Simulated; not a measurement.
Values are calculated unless marked as measured or tabulated.
All-electron atom: Tl4+ in [Xe] 4f14 5d9. Level of theory: Dirac Kohn-Sham, BLYP, spin-unpolarised, spherical densities, point nucleus; open shells are shared between the two j in proportion to 2j + 1 (a radial shooting solver on a logarithmic mesh with Libxc functionals).

Normalised radial functions P(r) = r R(r) (large component), r in bohr:

r,5s1/2,5p1/2,5d3/2
0.0009499,0.0881,0.0107,0.0000
0.001257,0.1072,0.0142,0.0000
0.001663,0.1291,0.0190,0.0001
0.0022,0.1533,0.0257,0.0002
0.002911,0.1786,0.0352,0.0003
0.003852,0.2026,0.0487,0.0006
0.005138,0.2216,0.0684,0.0011
0.006798,0.2281,0.0951,0.0023
0.008995,0.2136,0.1313,0.0045
0.0119,0.1680,0.1777,0.0089
0.01575,0.0824,0.2326,0.0173
0.02083,-0.0441,0.2876,0.0329
0.02757,-0.1935,0.3243,0.0606
0.03677,-0.3212,0.3102,0.1077
0.04865,-0.3420,0.2079,0.1752
0.06437,-0.1890,-0.0001,0.2577
0.08517,0.1281,-0.2677,0.3272
0.1127,0.4396,-0.4517,0.3277
0.1491,0.4548,-0.3603,0.1947
0.1973,0.0205,0.0644,-0.0825
0.2631,-0.5793,0.5645,-0.3947
0.3482,-0.6677,0.6172,-0.4946
0.4606,0.0014,0.0373,-0.2350
0.6095,0.9047,-0.7804,0.2934
0.8064,1.2892,-1.2147,0.7940
1.067,0.9960,-1.0457,0.9966
1.412,0.4766,-0.5807,0.8586
1.883,0.1339,-0.2015,0.5338
2.491,0.0217,-0.0432,0.2409
3.297,0.0017,-0.0049,0.0725
4.362,0.0001,-0.0002,0.0125

5s1/2: eigenvalue -176.48 eV, 4 radial nodes at r = 0.0191, 0.0769, 0.199, 0.460 bohr, <r> = 0.875 bohr, 90 % of the charge inside 1.25 bohr. 5p1/2: eigenvalue -136.53 eV, 3 radial nodes at r = 0.0644, 0.191, 0.467 bohr, <r> = 0.936 bohr, 90 % of the charge inside 1.35 bohr. 5d3/2: eigenvalue -60.715 eV, 2 radial nodes at r = 0.183, 0.527 bohr, <r> = 1.28 bohr, 90 % of the charge inside 1.91 bohr.

The run behind this needed 0.22 s of wall time on one thread (processor not recorded).
